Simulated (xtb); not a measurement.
methylsilane (CH$_{6}$Si), singlet, at a GFN2-xTB geometry.

Input for xtb:
```
$ xtb mol.xyz --gfn 2 --etemp 10000 --json

# file mol.xyz
8

C     -0.01298196     0.00392095    -1.25022897
Si     0.00669850    -0.00202315     0.64510011
H     -0.01147190    -1.00712268    -1.64830101
H     -0.89650587     0.50641306    -1.63436438
H      0.85673226     0.51618733    -1.65253877
H      0.00413621     1.37681588     1.13946736
H     -1.17977102    -0.70041180     1.14524608
H      1.21099302    -0.68708334     1.12046299
```

Q: Predict the partial charges in atom order from xtb with GFN2-xTB.

A: C1 -0.19, Si2 0.41, H3 0.02, H4 0.02, H5 0.02, H6 -0.10, H7 -0.10, H8 -0.10

Q: Estimate the dipole moment that GFN2-xTB returns for this input.

A: 0.57 D
